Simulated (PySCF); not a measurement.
Al(H)(Et)(OMe) (C₃H₉AlO), SMILES C[CH2][AlH][O]C. Atoms are numbered in the order given.

```xyz
14

Al     0.0904     0.3354     0.2921
H      0.3194     1.5587     1.2876
C     -1.1020     0.3676    -1.2573
C     -1.8961     1.6573    -1.4644
H     -1.7823    -0.4998    -1.1697
H     -0.4881     0.1423    -2.1494
H     -1.2368     2.5313    -1.5920
H     -2.5496     1.8812    -0.6054
H     -2.5435     1.6114    -2.3557
O      0.9440    -1.1065     0.5933
C      1.8597    -1.6019     1.5093
H      2.7909    -1.9145     1.0031
H      2.1366    -0.8646     2.2878
H      1.4563    -2.4922     2.0248
```
Charge 0, spin multiplicity 1.

Coordinates come from a PBE0-D3(BJ)/def2-SVP optimisation. The structure was generated by enumeration; whether it is a known compound was not checked. The values are those of a single conformer.

These are CAM-B3LYP/def2-TZVP (PySCF) values and carry that method's errors.

ESP charges are fitted to the potential on shells at 1.4 to 2.0 van der Waals radii. Atomic charges (e):

```tsv
atom	ESP fit	Mulliken	IAO	Löwdin	meta-Löwdin
Al1	0.96	0.49	1.04	0.22	?
H2	-0.31	-0.12	-0.23	-0.11	-0.17
C3	-0.32	-0.39	-0.63	-0.43	-0.50
C4	-0.04	-0.36	-0.39	-0.34	?
H5	0.05	0.12	0.14	0.15	?
H6	0.05	0.12	0.14	0.15	?
H7	0.00	0.11	0.13	0.12	0.10
H8	0.00	0.11	0.13	0.12	0.10
H9	0.04	0.12	0.13	0.11	0.11
O10	-0.60	-0.35	-0.66	0.07	?
C11	0.06	-0.18	-0.17	-0.38	-0.09
H12	0.05	0.11	0.13	0.10	0.10
H13	0.02	0.10	0.11	0.10	0.09
H14	0.05	0.11	0.13	0.10	0.10
```

Fill in the missing entries. (An estimate is asked for; the answer gives what the named calculation found.)


- Al1, meta-Löwdin: 0.86
- C4, meta-Löwdin: -0.31
- H5, meta-Löwdin: 0.12
- H6, meta-Löwdin: 0.11
- O10, meta-Löwdin: -0.63
